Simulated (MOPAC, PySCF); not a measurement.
C7Si7H20 zinc-blende nanodot `C1[SiH]2C[SiH]3C4[SiH2]C5[SiH2]C([SiH]14)[SiH](C2)C3[SiH2]5`, neutral singlet in the gas phase. The geometry has C3v symmetry (within 0.05 Å) and had no frequency check at the DFT level, so a distortion to lower symmetry isn't ruled out.

Cartesian coordinates (Å):
```xyz
34

C      0.5741     0.5766     2.7481
Si     1.6858     1.6890     1.6875
C      0.5732     2.7485     0.5747
Si    -0.5316     1.6741    -0.5312
C     -1.6241     0.5421     0.5423
Si    -2.7440    -0.5418    -0.5402
C     -1.6249    -1.6280    -1.6267
Si    -0.5377    -2.7449    -0.5390
C      0.5440    -1.6228     0.5437
Si    -0.5307    -0.5302     1.6746
Si     1.6751    -0.5293    -0.5299
C      2.7476     0.5775     0.5758
C      0.5430     0.5431    -1.6235
Si    -0.5381    -0.5410    -2.7446
H     -0.0664     1.1996     3.4099
H      1.1972    -0.0628     3.4109
H      2.5572     2.5622     2.5597
H     -0.0672     3.4106     1.1976
H      1.1960     3.4112    -0.0650
H     -1.4037     2.5469    -1.4034
H     -2.2713     1.1833     1.1833
H     -3.6346     0.3175    -1.4042
H     -3.6327    -1.4065     0.3204
H     -2.2669    -2.2715    -2.2693
H      0.3234    -3.6345    -1.4022
H     -1.4014    -3.6347     0.3215
H      1.1858    -2.2686     1.1856
H     -1.4020    -1.4024     2.5482
H      2.5495    -1.4008    -1.4011
H      3.4103    -0.0617     1.1990
H      3.4093     1.2011    -0.0641
H      1.1842     1.1849    -2.2700
H      0.3236    -1.4049    -3.6330
H     -1.4018     0.3182    -3.6357
```
Charge 0, spin multiplicity 1.

All levels are single points at this geometry (PBE-D3(BJ)/def2-SVP); Pople sets use spherical d functions. Orbital energies aren't observables, and empty levels follow the basis.

```json
[
 {"level": "PBE-D3(BJ)/def2-SVP in PySCF", "HOMO (eV)": "-6.38", "LUMO (eV)": "-0.66", "gap (eV)": "5.72", "dipole (D)": "1.75", "vertical IE, Delta-SCF (eV)": "8.36"},
 {"level": "ωB97X-D3(BJ)/def2-SVP in PySCF", "HOMO (eV)": "-9.89", "LUMO (eV)": "2.16", "gap (eV)": "12.05", "dipole (D)": "1.64", "vertical IE, Delta-SCF (eV)": "9.65"},
 {"level": "B3LYP/6-31G* in PySCF", "HOMO (eV)": "-7.24", "LUMO (eV)": "0.27", "gap (eV)": "7.51", "dipole (D)": "1.78", "vertical IE, Delta-SCF (eV)": "8.74"},
 {"level": "PBE/6-31G* in PySCF", "HOMO (eV)": "-6.27", "LUMO (eV)": "-0.46", "gap (eV)": "5.81", "dipole (D)": "1.88", "vertical IE, Delta-SCF (eV)": "8.26"},
 {"level": "HF/6-31G* in PySCF", "HOMO (eV)": "-10.32", "LUMO (eV)": "3.62", "gap (eV)": "13.94", "dipole (D)": "1.67", "vertical IE, Delta-SCF (eV)": "9.63"},
 {"level": "PM6 in MOPAC", "HOMO (eV)": "-8.87", "LUMO (eV)": "1.13", "gap (eV)": "10.00", "dipole (D)": "1.48", "vertical IE, Delta-SCF (eV)": "–"}
]
```
